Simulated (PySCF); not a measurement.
**Relativistic effects on the NMR shieldings of WCp(NO)2F ([O+]#[N]->[W-]1234([F])(<-[N]#[O+])<-[cH]5[cH]->1[cH]->2[cH-]->3[cH]->45, C₅H₅FN₂O₂W)**

Cartesian coordinates in Å; atom numbers follow the order of the lines, from 1:
```xyz
16

W    -0.0895   -0.1648   -0.9567
C    -1.2962    0.0078    1.1100
C    -0.2628    0.9974    1.0589
C     0.9864    0.3273    1.0564
C     0.7337   -1.0812    1.1057
C    -0.6703   -1.2616    1.1409
H    -2.3683    0.1984    1.1306
H    -0.4140    2.0764    1.0434
H     1.9679    0.7996    1.0382
H     1.4853   -1.8693    1.1225
H    -1.1859   -2.2211    1.1229
N     1.4773    0.0572   -1.8592
O     2.5596    0.3120   -2.2242
N    -0.8140    1.2453   -1.8523
O    -1.2332    2.2744   -2.2192
F    -0.9102   -1.7318   -1.7514
```

Level of theory for the GIAO shieldings: PBE0/pcSseg-1 (x2c-TZVPall-2c with s functions decontracted on W), no solvent, Gaussian nuclear model, PBE0-D3(BJ)/def2-SVP geometry (PySCF 2.14 with density-fitted X2C routines).

Equivalent atoms are averaged.

Isotropic shieldings, SFX2C-1e:
```tsv
atoms	σ (ppm)
W1	3575
F16	353.4
O13/O15	-565.0
N12/N14	-383.4
C2/C3/C4/C5/C6	77.8
H7/H8/H9/H10/H11	25.38
```

Problem. What does spin–orbit coupling add to each value?

Solution. 
```json
{"atoms": "W1", "place against the nearest atom past Zn": "itself", "spin change": "+3385", "σ, full (ppm)": "6960"}
{"atoms": "F16", "place against the nearest atom past Zn": "bonded", "spin change": "+23.3", "σ, full (ppm)": "376.8"}
{"atoms": "O13/O15", "place against the nearest atom past Zn": "2 bonds away", "spin change": "-1.9", "σ, full (ppm)": "-566.9"}
{"atoms": "N12/N14", "place against the nearest atom past Zn": "bonded", "spin change": "+0.4", "σ, full (ppm)": "-383.1"}
{"atoms": "C2/C3/C4/C5/C6", "place against the nearest atom past Zn": "bonded", "spin change": "+0.8", "σ, full (ppm)": "78.5"}
{"atoms": "H7/H8/H9/H10/H11", "place against the nearest atom past Zn": "2 bonds away", "spin change": "-0.14", "σ, full (ppm)": "25.24"}
```

Spin change: spin–orbit X2C less spin-free X2C; at a heavy nucleus it also holds the spin-dependent field terms, which shield all compounds of the element alike (a few ppm at F already). Among H and C the largest spin change is at C2/C3/C4/C5/C6 (bonded): shielded by 0.8 ppm, so its chemical shift falls against a spin-free estimate.

Problem. How much does spin–orbit coupling lower the total energy, and what happens to the HOMO–LUMO gap?

Solution. With screened-nuclear spin–orbit coupling the energy falls by 323.3 eV, nearly all of it in the cores of the heavy atoms; the gap goes from 3.48 to 3.47 eV.

Timing: of two timed runs behind this (inputs of 16 atoms), the shorter took 4.3 min of wall time and the longer 19 min, on one thread of Arm Neoverse V2. The hosts were shared with other jobs, which can slow a run.
